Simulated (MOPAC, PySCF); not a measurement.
Zn6O6 cluster started as a hexagonal prism, neutral singlet in the gas phase. The multiplicity was assumed; other spin states weren't computed. The geometry has D3d symmetry (within 0.05 Å) and had no frequency check at the DFT level, so a distortion to lower symmetry isn't ruled out.

Cartesian coordinates (Å):
```xyz
12

Zn     1.7523    -0.0026     0.9772
O      1.0059     1.7365     1.0598
Zn    -0.8739     1.5165     0.9807
O     -2.0069     0.0004     1.0597
Zn    -0.8764    -1.5174     0.9772
O      1.0031    -1.7407     1.0556
O      2.0069    -0.0004    -1.0597
Zn     0.8764     1.5173    -0.9772
O     -1.0031     1.7407    -1.0556
Zn    -1.7523     0.0026    -0.9771
O     -1.0059    -1.7365    -1.0597
Zn     0.8739    -1.5165    -0.9807
```
Charge 0, spin multiplicity 1.

All levels are single points at this geometry (PBE0-D3(BJ)/def2-SVP); Pople sets use spherical d functions. Orbital energies aren't observables, and empty levels follow the basis.

PBE-D3(BJ)/def2-SVP in PySCF gives gap (eV) = 1.99.

Task: Estimate the gap (eV) from each of these levels: B3LYP-D3(BJ)/def2-SVP in PySCF; CAM-B3LYP-D3(BJ)/def2-SVP in PySCF; B3LYP/6-31G* (LANL2DZ on Zn) in PySCF; HF/6-31G* (LANL2DZ on Zn) in PySCF; AM1 in MOPAC; PM3 in MOPAC; PM6 in MOPAC; PM7 in MOPAC.

Result: 
| level | gap (eV) |
|---|---|
| B3LYP-D3(BJ)/def2-SVP in PySCF | 3.77 |
| CAM-B3LYP-D3(BJ)/def2-SVP in PySCF | 6.56 |
| B3LYP/6-31G* (LANL2DZ on Zn) in PySCF | 4.00 |
| HF/6-31G* (LANL2DZ on Zn) in PySCF | 10.75 |
| AM1 in MOPAC | 10.65 |
| PM3 in MOPAC | 9.54 |
| PM6 in MOPAC | 5.65 |
| PM7 in MOPAC | 6.28 |
